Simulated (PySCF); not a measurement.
Gas-phase reaction: 2 CF3Br = Br2 + 2 F + 2 CF2

Energies from PySCF, thermal terms from the rigid-rotor harmonic-oscillator model, ideal gas at 1 bar. † marks an energy on the PBE0/def2-TZVP geometry and frequencies; other levels use their own. 6-31G* has spherical d functions here. Open shells (unrestricted): F (multiplicity 2); the rest are closed-shell singlets. Spin-orbit splitting is ignored; it lowers the true energy and changes the entropy of F. B3LYP is the form with VWN-RPA correlation. Br: all electrons, no relativistic terms.

PBE0/def2-QZVP† gives ΔH°(298 K) = 1127 kJ.

Q: What do PBE/def2-TZVP†, B3LYP/6-31G*, PBE/def2-SVP give?

A: PBE/def2-TZVP†: 1156 kJ; B3LYP/6-31G*: 1128 kJ; PBE/def2-SVP: 1230 kJ. For scale, ΔH°(298 K) is 1127 kJ at this level, 1108 kJ at ωB97M-V/def2-TZVP†, and runs from 785 to 1417 kJ over the 20 levels computed.
